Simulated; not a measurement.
Results of a calculation; reference values are marked as such.
Fl+, 113 electrons, occupied as [Rn] 5f14 6d(3/2: 3, 5/2: 6) 7s2 7p(1/2: 2, 3/2: 0) (not the ground configuration). Code: a radial shooting solver on a logarithmic mesh with Libxc functionals. Model: Dirac Kohn-Sham, PBE, spin-unpolarised, spherical densities, finite nucleus; Fermi nuclear charge, rms radius 6.1 fm (estimated from 0.836 A^(1/3) + 0.57 fm).

Spin-orbit splittings of the eigenvalues, e(l+1/2) - e(l-1/2), with zeta = 2 splitting/(2l+1) and mean radii in bohr:

shell  occ.  splitting (eV)  zeta (eV)  <r> j=l-1/2  <r> j=l+1/2
2p        6           12010       8009      0.02992      0.04369
3p        6            2913       1942      0.09524       0.1198
3d       10           485.8      194.3       0.1020       0.1085
4p        6           834.7      556.5       0.2170       0.2615
4d       10           132.0      52.82       0.2527       0.2643
4f       14           39.07      11.16       0.2434       0.2488
5p        6           241.9      161.2       0.4437       0.5302
5d       10           33.81      13.52       0.5583       0.5836
5f       14           7.378      2.108       0.6662       0.6818
6p        6           52.89      35.26       0.9384        1.162
6d        9           4.506      1.803        1.461        1.564
7p        2           5.322      3.548        2.515        3.367

The calculation behind this took 0.17 s (wall time) on one thread (processor not recorded).
